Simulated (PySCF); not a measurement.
Structure problem from calculated spectra and properties.

Formula: C5H5Cl3InN.

- UV, strongest line: among the 10 lowest singlet transitions: S6/S7 at 6.06 eV (205 nm, f = 0.165 summed over these states) [TDDFT wB97X-D/def2-SVPD]
- 1H NMR: chemical shifts (computed TMS as zero) by class: 9.15 (2 H), 8.15 (1 H), 7.72 (2 H) ppm [GIAO PBE0/pcSseg-1 (def2-TZVP on In)]
- Dipole: 8.61 D [wB97X-D/def2-SVPD]
- Rotational structure: rotational constants A, B, C: 0.778, 0.422, 0.385 GHz [PBE0-D3(BJ)/def2-SVP]
- NMR, other nuclei: isotropic shieldings of nuclei other than C and H, by class: -27 (1 N), 980 (3 Cl) ppm [GIAO PBE0/pcSseg-1 (def2-TZVP on In)]
- UV, first state: lowest singlet excitation: 5.54 eV (224 nm, f = 0.047) [TDDFT wB97X-D/def2-SVPD]
- 13C NMR: chemical shifts (computed TMS as zero) by class: 154.3 (2 C), 147.7 (1 C), 131.3 (2 C) ppm [GIAO PBE0/pcSseg-1 (def2-TZVP on In)]
- Polarisability: 137.1 au [wB97X-D/def2-SVPD]

Gas-phase values; electronic properties from PySCF, density fitting. Levels stand in brackets. The structure is a single PBE0-D3(BJ)/def2-SVP conformer in the gas phase; no vibrational or solvent corrections. Atoms past krypton carry effective core potentials; spin–orbit coupling is left out. NMR classes are plain means over equivalent atoms (diastereotopic ones count apart unless rotation or inversion swaps them), as if these changed places fast.

Q: Propose a structure and show how it fits.

A: 5 carbons fall into 3 classes; from least to most shielded: carbon bonded to C, N and H (154.3 ppm, 2 C), carbon bonded to 2 C and H (147.7 ppm), carbon bonded to 2 C and H (131.3 ppm, 2 C). Hydrogen classes from least to most shielded: 2 H on 2 like atoms (carbon bonded to C, N and H) (9.15 ppm), 1 H on a carbon bonded to 2 C and H (8.15 ppm), 2 H on 2 like atoms (carbon bonded to 2 C and H) (7.72 ppm). The other shieldings belong to: -27 ppm, nitrogen bonded to 2 C and In; 980 ppm, chlorine bonded to In. By its constants the optimised geometry is an asymmetric top. Structure: `[Cl][In]([Cl])([Cl])<-[n]1ccccc1` (In(py)Cl3). The assignments are read from this structure; whether some other isomer fits the data as well wasn't checked.

Wall-clock times with 15 atoms in the input: PBE0/pcSseg-1 In:def2-TZVP NMR shielding, 81 s; PBE0-D3(BJ)/def2-SVP geometry optimisation, 8.3 min; TDDFT wB97X-D/def2-SVPD, 16 min. They ran on one thread of Arm Neoverse V2. Each time covers all that its run computed. The hosts were shared with other jobs.
